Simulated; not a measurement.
Correlation energies from several functionals, in hartree. Species: Au [Xe] 4f14 5d10 6s1; Li+ [He]; Ag [Kr] 4d10 5s1; Th4+ [Rn]; Am91+ [He] 2s2. Calculated with a radial shooting solver on a logarithmic mesh with Libxc functionals: non-relativistic Kohn-Sham, PBE, spin-polarised, spherical densities, point nucleus. Every spin shell is full or empty, so the densities are truly spherical. Functionals are evaluated on that one density, not self-consistently.

| functional | Au | Li+ | Ag | Th4+ | Am91+ |
|---|---|---|---|---|---|
| PW92 | -8.2048 | -0.13413 | -4.4414 | -9.2452 | -0.59956 |
| VWN5 | -8.2384 | -0.13477 | -4.4611 | -9.2817 | -0.60084 |
| PZ | -8.2108 | -0.13351 | -4.4389 | -9.2568 | -0.60262 |
| Wigner | -4.2593 | -0.10135 | -2.4918 | -4.6801 | -0.22408 |
| PBE | -4.8333 | -0.044146 | -2.4726 | -5.4547 | -0.11326 |
| PBEsol | -5.4097 | -0.055988 | -2.8002 | -6.0976 | -0.14439 |
| LYP | -4.2840 | -0.047682 | -2.3649 | -4.7584 | -0.14486 |
| P86 | -5.4294 | -0.044681 | -2.8016 | -6.1309 | -0.49441 |
| PW91 | -5.1831 | -0.049990 | -2.6706 | -5.8543 | -0.17002 |
| TPSS | -4.8301 | -0.045239 | -2.4736 | -5.4523 | -0.11571 |
| revTPSS | -4.8715 | -0.047978 | -2.5046 | -5.4942 | -0.11851 |
| SCAN | -4.8744 | -0.040212 | -2.4758 | -5.4774 | -0.12449 |
| r2SCAN | -4.8883 | -0.040212 | -2.4898 | -5.4988 | -0.12498 |
| Tao-Mo | -4.7245 | -0.030653 | -2.3864 | -5.3392 | -0.092079 |

Cost: 5 timed runs behind this took 0.11 to 0.46 s of wall time each (median 0.34 s), on one thread (processor not recorded).
